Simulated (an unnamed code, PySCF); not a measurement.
Torsion C1–C2–B3–Cl4 in C2H4BCl (SMILES C=CBCl); at each angle all else is relaxed with GFN2-xTB, and the levels are single points there.
Geometry at 180° (charge 0, multiplicity 1):
```
atom    x (Å)    y (Å)    z (Å)
----  -------  -------  -------
C     -1.1784   0.0812  -0.1449
C     -0.1289  -0.3788   0.5375
B      1.3340   0.0244   0.2309
Cl     2.5945  -0.6226   1.1646
H     -1.0543   0.7731  -0.9626
H     -2.1932  -0.2088   0.0799
H     -0.3271  -1.0721   1.3482
H      1.6052   0.7698  -0.6341
```

On the grid 0° to 330°, 270° is the highest and 180° the lowest point at MP2/CBS(cc-pV(T+d)Z, cc-pV(Q+d)Z) + ΔCCSD(T)/cc-pV(T+d)Z.

Cores are frozen in the correlated methods. CBS(a, b) extrapolates the correlation energy as X⁻³ and adds the Hartree–Fock energy of set b. Rows in 3-21G carry no dispersion term and start afresh at each structure.

Run with the unnamed code (Gaussian orbitals); PySCF for 3-21G rows, M06-2X, the dispersion terms. Values without a source in brackets are computed.

```csv
level,energy at 270° less that at 180° (kcal/mol)
HF/3-21G,8.08
HF/cc-pV(D+d)Z,7.51
r2SCAN/def2-TZVPP,7.08
B3LYP/def2-TZVPP,6.97
B3LYP-D4/def2-TZVPP,6.89
PBE0-D3(BJ)/def2-TZVPP,6.77
M06-2X/def2-TZVPP,[?]
MP2/cc-pV(D+d)Z,7.53
"MP2/CBS(cc-pV(T+d)Z, cc-pV(Q+d)Z) + ΔCCSD(T)/cc-pV(T+d)Z",6.69
```

Question: What belongs in the gaps?

Answer: 
- M06-2X/def2-TZVPP, energy at 270° less that at 180° (kcal/mol): 6.49

The unnamed code is a quantum-chemistry and plane-wave program.
